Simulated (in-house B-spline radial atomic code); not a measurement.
Whole-atom quantities along the 94-electron series, configuration [Rn] 5f8. Breit and QED terms are first order and not part of the total energy; the density at the nucleus is averaged over the nuclear charge. Computed with a radial B-spline atomic code at the basis-set limit: Dirac-Hartree-Fock, average of the configuration, finite nuclei.

For ions that NIST doesn't list, the configuration is carried over from the isoelectronic series.

| ion | Z | E/Z² (Eh) | Σ<r²> (bohr²) | n(0)/Z³ (bohr⁻³) | Lamb diamagnetic shielding (ppm) | repulsion over attraction | Breit energy (eV) | vacuum polarisation (eV) | Dirac less non-relativistic energy (Eh) |
| --- | --- | --- | --- | --- | --- | --- | --- | --- | --- |
| Cm2+ | 96 | -3.3989 | 55.102 | 8.514 | 15093.6 | 0.13568 | 1163.23 | -280.08 | -2931.8 |
| Bk3+ | 97 | -3.4204 | 49.553 | 8.9726 | 15383.1 | 0.13456 | 1208.68 | -298.44 | -3083.87 |
| Cf4+ | 98 | -3.442 | 45.28 | 9.4322 | 15676.9 | 0.13338 | 1255.6 | -317.92 | -3242.68 |
| Es5+ | 99 | -3.4637 | 41.777 | 9.9449 | 15976 | 0.13216 | 1304.05 | -338.82 | -3408.88 |
| Fm6+ | 100 | -3.4856 | 38.811 | 10.458 | 16280.4 | 0.13091 | 1354.06 | -361 | -3582.38 |
| Md7+ | 101 | -3.5076 | 36.247 | 11.04 | 16591 | 0.12963 | 1405.72 | -384.86 | -3764.01 |
| No8+ | 102 | -3.5298 | 33.996 | 11.662 | 16908 | 0.12832 | 1459.07 | -410.37 | -3953.9 |
| Lr9+ | 103 | -3.5522 | 31.997 | 12.265 | 17230.8 | 0.127 | 1514.11 | -437.38 | -4151.89 |
| Rf10+ | 104 | -3.5748 | 30.206 | 12.972 | 17561.5 | 0.12565 | 1571.01 | -466.58 | -4359.36 |
| Db11+ | 105 | -3.5976 | 28.589 | 13.729 | 17899.7 | 0.12428 | 1629.8 | -497.85 | -4576.27 |
| Sg12+ | 106 | ? | ? | ? | ? | ? | ? | ? | ? |
| Bh13+ | 107 | -3.6438 | 25.779 | 15.411 | 18600.6 | 0.12149 | 1753.31 | -567.34 | -5040.15 |
| Hs14+ | 108 | -3.6673 | 24.547 | 16.375 | 18964.7 | 0.12007 | 1818.23 | -606.09 | -5288.35 |
| Mt15+ | 109 | -3.691 | 23.413 | 17.264 | 19336.3 | 0.11865 | 1885.2 | -646.89 | -5546.6 |
| Ds16+ | 110 | -3.715 | 22.364 | 18.264 | 19718.4 | 0.11721 | 1954.5 | -690.94 | -5817.04 |
| Rg17+ | 111 | -3.7393 | 21.39 | 19.428 | 20112.5 | 0.11575 | 2026.3 | -738.81 | -6100.72 |
| Cn18+ | 112 | -3.764 | 20.484 | 20.619 | 20517.1 | 0.11429 | 2100.54 | -789.93 | -6396.93 |
| Fl20+ | 114 | -3.8143 | 18.848 | 23.296 | 21363.4 | 0.11131 | 2257.02 | -904.29 | -7031.26 |
| Mc21+ | 115 | ? | ? | ? | ? | ? | ? | ? | ? |
| Lv22+ | 116 | -3.8663 | 17.411 | 26.448 | 22265.2 | 0.10828 | 2425.12 | -1037.41 | -7726.62 |
| Ts23+ | 117 | ? | ? | ? | ? | ? | ? | ? | ? |
| Og24+ | 118 | -3.9201 | 16.138 | 30.146 | 23230 | 0.1052 | 2606.04 | -1192.71 | -8489.47 |

(1) Fill in the row of Sg12+.

(2) Fill in the row of Mc21+.

(3) Fill in the row of Ts23+.

(4) With what power of Z does the column «Dirac less non-relativistic energy (Eh)» change over this range?

## Answers

(1) E/Z² (Eh): -3.6206; Σ<r²> (bohr²): 27.12; n(0)/Z³ (bohr⁻³): 14.54; Lamb diamagnetic shielding (ppm): 18245.9; repulsion over attraction: 0.12289; Breit energy (eV): 1690.54; vacuum polarisation (eV): -531.38; Dirac less non-relativistic energy (Eh): -4803.04.

(2) E/Z² (Eh): -3.8401; Σ<r²> (bohr²): 18.107; n(0)/Z³ (bohr⁻³): 24.852; Lamb diamagnetic shielding (ppm): 21807.7; repulsion over attraction: 0.1098; Breit energy (eV): 2339.61; vacuum polarisation (eV): -968.61; Dirac less non-relativistic energy (Eh): -7371.37.

(3) E/Z² (Eh): -3.893; Σ<r²> (bohr²): 16.756; n(0)/Z³ (bohr⁻³): 28.226; Lamb diamagnetic shielding (ppm): 22739.3; repulsion over attraction: 0.10675; Breit energy (eV): 2513.9; vacuum polarisation (eV): -1112.07; Dirac less non-relativistic energy (Eh): -8099.2.

(4) A fit of the logarithm of its size against log Z from Z = 96 to 118 has slope 5.15. An unscreened hydrogenic electron would give 4 at low Z; screening makes the apparent power larger near the neutral end, and relativity raises it again at high Z.

Cost: 44 timed runs behind this took 0.08 to 2.7 s of wall time each (median 0.59 s), on one thread (processor not recorded).
